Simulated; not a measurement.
Ca11+, 9 electrons, occupied as [He] 2s2 2p5. Method: scalar-relativistic Kohn-Sham, PBE, spin-unpolarised, spherical densities, point nucleus; computed with a radial shooting solver on a logarithmic mesh with Libxc functionals.

Normalised radial functions P(r) = r R(r), r in bohr:

r,1s,2s,2p
0.00669,1.0487,0.3142,0.0117
0.008923,1.3336,0.3988,0.0201
0.012,1.6808,0.5009,0.0349
0.01613,2.0744,0.6141,0.0601
0.02169,2.4890,0.7279,0.1022
0.02892,2.8663,0.8194,0.1686
0.03889,3.1537,0.8603,0.2757
0.05228,3.2456,0.7999,0.4369
0.07029,3.0553,0.5835,0.6647
0.09375,2.5716,0.1854,0.9499
0.126,1.8451,-0.4037,1.2804
0.1695,1.0756,-1.0691,1.5790
0.2278,0.4761,-1.6018,1.7354
0.3039,0.1517,-1.7712,1.6490
0.4086,0.0290,-1.4959,1.2948
0.5493,0.0029,-0.9298,0.7922
0.7385,0.0001,-0.3974,0.3493
0.985,0.0000,-0.1092,0.1032

1s: eigenvalue -4281.0 eV, 0 radial nodes, <r> = 0.0767 bohr, 90 % of the charge inside 0.137 bohr. 2s: eigenvalue -702.37 eV, 1 radial node at r = 0.104 bohr, <r> = 0.352 bohr, 90 % of the charge inside 0.545 bohr. 2p: eigenvalue -628.87 eV, 0 radial nodes, <r> = 0.313 bohr, 90 % of the charge inside 0.511 bohr.

Timing: the calculation behind this needed 0.04 s (wall time) on one thread (processor not recorded).
